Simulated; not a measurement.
Mulliken charges of `N=C([SiH3])[TeH]` from PBE/def2-TZVPP (PBE0-D4/def2-TZVP geometry).

```
atom   x (Å)   y (Å)   z (Å)  charge (e)
  N1   0.111   1.833  -0.772      -0.218
  C2  -0.266   0.790  -0.166      -0.071
 Si3   0.677  -0.845  -0.026       0.143
 Te4  -2.166   0.897   0.794       0.122
  H5   1.028   1.708  -1.207       0.160
  H6  -0.130  -1.937  -0.624      -0.029
  H7   0.936  -1.149   1.403      -0.029
  H8   1.958  -0.678  -0.765      -0.051
  H9  -2.060  -0.665   1.347      -0.028
```

**Question.** By hand: the dipole of these point charges (1 e Å = 4.8032 D).

**Answer.** Σ q r = (-0.074, -0.051, 0.059) e Å, of length 0.108 e Å = 0.52 D.

**Question.** How does the dipole of the full density compare? (An estimate is asked.)

**Answer.** The program gave: (0.181, -0.307, 0.024) e Å, 1.72 D; the point charges give 0.30 times that, at 85° from its direction.

Point charges leave out the atoms' own dipoles, such as those of lone pairs, and Mulliken's split depends on the basis, so the two needn't agree.

Wall times of runs on this molecule (9 atoms): PBE0-D4/def2-TZVPP single point, 2.8 s; PBE0-D4/def2-TZVP relaxation, 38 s. They ran on 4 threads of Arm Neoverse V1. The hosts were shared with other jobs. The program was a development build.
